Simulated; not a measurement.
All-electron atom: Cf XCVI in [He] 2s1.

Calculated with a radial shooting solver on a logarithmic mesh with Libxc functionals: non-relativistic Kohn-Sham, LB94 model potential, spin-polarised, spherical densities, point nucleus; open shells are filled with parallel spins first (spin-orbit coupling, left out, can overturn this in heavy ions); relativity is left out, which matters for an element this heavy.

Energy parts (Ry):
| part | energy |
|---|---|
| kinetic | 21401.0739 |
| electron-nucleus | -43009.3285 |
| Hartree | 339.7707 |
(The LB94 potential has no energy functional, so no total or exchange-correlation energy is given.)

Orbitals (lengths in bohr, moments of r in powers of bohr; <r^-3> diverges for s and p1/2; r(90%) holds 90 % of the orbital's charge):
1s up: occ. 1; eigenvalue (Ry) -9425.246; <r> 0.01537; <r^4> 2.486e-07; r(90%) 0.0273
1s down: occ. 1; eigenvalue (Ry) -9424.356; <r> 0.01538; <r^4> 2.493e-07; r(90%) 0.0273
2s down: occ. 0; eigenvalue (Ry) -2324.052; <r> 0.06190; <r^4> 0.00003271; r(90%) 0.0942
2s up: occ. 1; eigenvalue (Ry) -2321.899; <r> 0.06202; <r^4> 0.00003293; r(90%) 0.0944
2p down: occ. 0; eigenvalue (Ry) -2314.489; <r> 0.05174; <r^-3> 37830; <r^4> 0.00001933; r(90%) 0.0828
2p up: occ. 0; eigenvalue (Ry) -2309.738; <r> 0.05186; <r^-3> 37700; <r^4> 0.00001952; r(90%) 0.0830
3s up: occ. 0; eigenvalue (Ry) -1028.870; <r> 0.1398; <r^4> 0.0007073; r(90%) 0.201
3s down: occ. 0; eigenvalue (Ry) -1028.815; <r> 0.1399; <r^4> 0.0007071; r(90%) 0.201

The highest occupied level is 2s up at -31591 eV. The configuration is held as typed, so some empty levels lie below it. For comparison, the ionisation energy in NIST's Atomic Spectra Database is 38444 eV (theoretical). In exact Kohn-Sham theory the highest level is minus the ionisation energy, but local and semilocal functionals leave it too shallow, through self-interaction and a potential that decays too fast; potentials with the right tail come closer.

Cost: the calculation behind this needed 0.07 s (wall time) on one thread (processor not recorded).
